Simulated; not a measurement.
System: thulium atom, Tm (charge 0, doublet).

Wanted: ionisation energy (to the triplet state of charge +1; each state is the SCF solution reached for its spin), in eV. Conventions: valence correlation only, UHF/UKS for unpaired electrons, spin-orbit terms neglected. Frozen are the shells of the preceding noble gas and the d and f shells that filled before the atom's block. Past Kr the def2 sets carry scalar-relativistic core potentials. 

| level | program | ionisation energy (eV) |
|---|---|---|
| SVWN5/def2-TZVP | unnamed code | … |
| PBE/def2-TZVP | unnamed code | … |
| r2SCAN/def2-TZVP | unnamed code | 5.92 |
| B3LYP/def2-TZVP | unnamed code | 6.21 |
| PBE0/def2-TZVP | unnamed code | 6.01 |
| CAM-B3LYP/def2-TZVP | unnamed code | 6.13 |
| wB97M-V/def2-TZVP | unnamed code | 6.19 |
| wB97X-V/def2-TZVP | unnamed code | … |
| B2PLYP/def2-TZVP | unnamed code | 6.01 |

Task: What belongs in the gaps?

Result: 
- SVWN5/def2-TZVP, ionisation energy (eV): 6.36
- PBE/def2-TZVP, ionisation energy (eV): 6.14
- wB97X-V/def2-TZVP, ionisation energy (eV): 5.95

The program is a quantum-chemistry and plane-wave code.
